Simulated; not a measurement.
A nudged elastic band was laid between two geometries of C3H10FNSi (16 atoms, charge 0, multiplicity 1).

Level of theory: RKS B3LYP/cc-pVDZ.

| Property | Result |
| --- | --- |
| movable images | 5 |
| climbing image | yes |
| spring | 5.0 eV/Å² |
| optimiser | quadratic models (default) |
| start path | straight line |
| force threshold | 0.05 eV/Å |
| iteration limit | 37 |
| end points | relaxed |

First end point:

```xyz
16
Properties=species:S:1:pos:R:3
C -1.400 -1.448 0.025
C 0.038 -1.492 0.573
Si 0.809 0.189 0.925
F -0.219 1.028 1.934
C 1.046 1.288 -0.599
N -0.248 1.568 -1.242
H -2.087 -1.003 0.764
H -1.456 -0.833 -0.886
H -1.772 -2.460 -0.207
H 0.710 -2.008 -0.139
H 0.084 -2.084 1.506
H 2.112 0.048 1.650
H 1.637 2.185 -0.310
H 1.682 0.723 -1.307
H -0.116 2.183 -2.048
H -0.840 2.093 -0.594
```

Last end point:

```xyz
16
Properties=species:S:1:pos:R:3
C -1.315 -1.440 -0.070
C 0.072 -1.451 0.594
Si 0.912 0.222 0.833
F -0.026 1.101 1.897
C 1.018 1.324 -0.714
N -0.253 1.977 -1.104
H -2.022 -0.801 0.484
H -1.269 -1.066 -1.107
H -1.750 -2.452 -0.113
H 0.771 -2.086 0.017
H 0.010 -1.919 1.594
H 2.243 0.024 1.493
H 1.772 2.112 -0.534
H 1.405 0.749 -1.575
H -0.660 2.420 -0.275
H -0.933 1.263 -1.376
```

Which bonds break or form, and what moves?

No bond is made or broken. The dihedral Si3–C5–N6–H15 goes from 178 to 49°.

What energy profile does the band end with?

The forces met the threshold. The highest image is number 4 of 0 to 6, 3.9 kcal/mol above the first end and 2.1 kcal/mol above the last; the last end lies 1.8 kcal/mol above the first. The order of the point at the top wasn't checked.

```json
{"image": "0", "path coordinate (Å)": "0.00", "energy (kcal/mol)": "0.0", "dihedral Si3–C5–N6–H15 (°)": "178"}
{"image": "1", "path coordinate (Å)": "0.44", "energy (kcal/mol)": "0.2", "dihedral Si3–C5–N6–H15 (°)": "171"}
{"image": "2", "path coordinate (Å)": "0.87", "energy (kcal/mol)": "1.3", "dihedral Si3–C5–N6–H15 (°)": "152"}
{"image": "3", "path coordinate (Å)": "1.31", "energy (kcal/mol)": "3.1", "dihedral Si3–C5–N6–H15 (°)": "130"}
{"image": "4", "path coordinate (Å)": "1.74", "energy (kcal/mol)": "3.9", "dihedral Si3–C5–N6–H15 (°)": "108"}
{"image": "5", "path coordinate (Å)": "2.35", "energy (kcal/mol)": "2.8", "dihedral Si3–C5–N6–H15 (°)": "77"}
{"image": "6", "path coordinate (Å)": "2.95", "energy (kcal/mol)": "1.8", "dihedral Si3–C5–N6–H15 (°)": "49"}
```

What is the geometry of the highest image?


```xyz
16
Properties=species:S:1:pos:R:3:forces:R:3
C -1.324 -1.438 -0.075 0.00 0.00 0.01
C 0.059 -1.467 0.598 0.01 0.00 0.00
Si 0.884 0.206 0.876 0.00 0.00 0.00
F -0.035 1.042 1.984 0.00 0.00 0.00
C 0.997 1.283 -0.678 0.00 0.00 0.00
N -0.287 1.749 -1.254 0.01 0.01 -0.01
H -2.047 -0.854 0.520 0.00 0.00 0.00
H -1.275 -0.989 -1.081 0.00 0.00 0.00
H -1.739 -2.453 -0.188 0.00 0.00 0.00
H 0.765 -2.074 -0.001 0.00 0.00 0.00
H -0.001 -1.969 1.582 0.00 0.00 0.00
H 2.241 0.010 1.480 0.00 0.00 0.00
H 1.641 2.145 -0.427 0.00 0.00 0.00
H 1.571 0.716 -1.439 0.00 0.00 0.00
H -0.392 2.748 -1.077 0.00 0.00 0.00
H -1.081 1.322 -0.776 -0.01 -0.01 0.01
```

The band took 10 iterations and about 16 core-minutes.

The run took 8.2 min on 2 threads of Arm Neoverse N1 (shared host), peak memory 0.39 GiB.
